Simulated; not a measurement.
Cu V, configuration [Ne] 3s2 3p5 3d7 4f1 (not the ground configuration). Method: Dirac Kohn-Sham, PBEsol, spin-unpolarised, spherical densities, point nucleus; open shells fill j = l - 1/2 first; computed with a radial shooting solver on a logarithmic mesh with Libxc functionals.

Radial electron density D(r) = 4 pi r^2 rho(r):

```
   r/bohr * D(r) (the largest magnitude, 40, reaches the edge; | marks zero)
  0.00229 | *
 0.002624 | *
  0.00303 |  *
 0.003472 |  *
 0.003977 |   *
 0.004593 |    *
 0.005263 |     *
 0.006078 |       *
 0.006963 |         *
 0.007978 |           *
 0.009213 |              *
  0.01056 |                  *
  0.01219 |                     *
  0.01397 |                         *
    0.016 |                              *
  0.01848 |                                  *
  0.02117 |                                      *
  0.02445 |                                          *
  0.02801 |                                             *
  0.03209 |                                               *
  0.03706 |                                                *
  0.04246 |                                               *
  0.04904 |                                             *
  0.05618 |                                          *
  0.06437 |                                       *
  0.07434 |                                      *
  0.08517 |                                      *
  0.09836 |                                        *
   0.1127 |                                            *
   0.1291 |                                                 *
   0.1491 |                                                     *
   0.1708 |                                                      *
   0.1957 |                                                   *
    0.226 |                                             *
    0.259 |                                     *
   0.2991 |                             *
   0.3426 |                        *
   0.3925 |                       *
   0.4533 |                         *
   0.5194 |                           *
   0.5998 |                            *
   0.6872 |                          *
   0.7873 |                     *
   0.9093 |               *
    1.042 |          *
    1.203 |     *
    1.378 |  *
    1.579 | *
    1.824 |*
    2.089 *
    2.413 *
    2.765 *
    3.167 *
    3.658 *
    4.191 *
     4.84 *
    5.545 *
    6.353 *
    7.337 *
    8.405 *
    9.707 *
```

D(r) has 4 maxima, at r = 0.0365, 0.165, 0.581, 3.07 bohr, and minima at 0.0786, 0.383, 2.37 bohr, inside which lie 2.11, 10.94, 24.18 electrons.

Timing: the calculation behind this needed 0.14 s of wall time on one thread (processor not recorded).
